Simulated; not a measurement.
Gas-phase electronic energies from the program, PBE0-D4/def2-TZVP geometries. CCSD(T)/CBS is the MP2 limit (def2-TZVPP, def2-QZVPP) plus CCSD(T) − MP2 in def2-TZVPP, frozen cores. DFT in def2-TZVPP. One conformer a species, not always the lowest.

Consider the substitution at a C–C bond: `C=CC(O)F` + `O[Si](F)(F)F` → `C=CO[Si](F)(F)F` + `OCF`.

| level | ΔE (eV) |
| --- | --- |
| B2PLYP | 0.53 |
| r2SCAN | 0.53 |
| PBE0 | 0.53 |
| HF/CBS(def2) | 0.47 |

(1) What does CCSD(T)/CBS give? (Estimate.)

Largest T1 diagnostic among the species: 0.012.

Answers

(1) Computed: +0.59 eV. The listed levels differ from it by -0.06, -0.06, -0.06, -0.12 eV.

In def2-TZVPP, CCSD(T) changes the Hartree–Fock value by +0.09 eV (the triples alone add +0.01 eV) and MP2 changes it by +0.13 eV.

CCSD(T)/CBS has its own doubt, a few kJ/mol and more with outer-core shells, so smaller differences from it don't rank the levels.

Wall times of runs on species here: PBE0-D4/def2-TZVP vibrational analysis (2 runs), 24 to 46 s each. They ran on 2 threads (processor not recorded). Development build of the program.
